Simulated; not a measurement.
Intended: H$_{3}$O$_{3}$Sn, doublet, geometry from GFN2-xTB (such geometries of metal compounds can be far from the true shape) (the spin is typed, not shown lowest) (core potentials on Sn), BLYP/def2-SV(P) run with an electronic-structure code.

Input for the program:
Input:
```yaml
crystal:
  periodic: [false, false, false]
  atoms:
    - {symbol: Sn, position_ang: [0.11508878, 0.22305898, 0.15472439]}
    - {symbol: O, position_ang: [1.39548068, -0.46495238, -1.35804668]}
    - {symbol: H, position_ang: [1.93957294, -1.21832676, -1.12862537]}
    - {symbol: O, position_ang: [-0.32357472, -1.45045230, 1.34138934]}
    - {symbol: H, position_ang: [-1.22714932, -1.51260070, 1.65112149]}
    - {symbol: O, position_ang: [-1.68043063, 0.73599431, -0.80143814]}
    - {symbol: H, position_ang: [-1.59866504, 1.01326116, -1.71395169]}
basis:
  gaussian:
    orbitals: def2-SV_P_.json
hamiltonian:
  xc: blyp
magnetization: {spin_polarized: true, initial_magnetization: 1}
total_charge: 0.5
```
The basis file holds def2-SV(P) in the JSON format of the Basis Set Exchange.

Output, abridged:

```
Error: invalid value for `total_charge`: a molecule in open space takes a whole number
```

Diagnose this run.

The charge isn't a whole number. The program stops before any SCF cycle: `Error: invalid value for 'total_charge': a molecule in open space takes a whole number`. Mend: a whole number.
```diff
 magnetization: {spin_polarized: true, initial_magnetization: 1}
-total_charge: 0.5
```
The mended run converges to -441.49266 Eh.
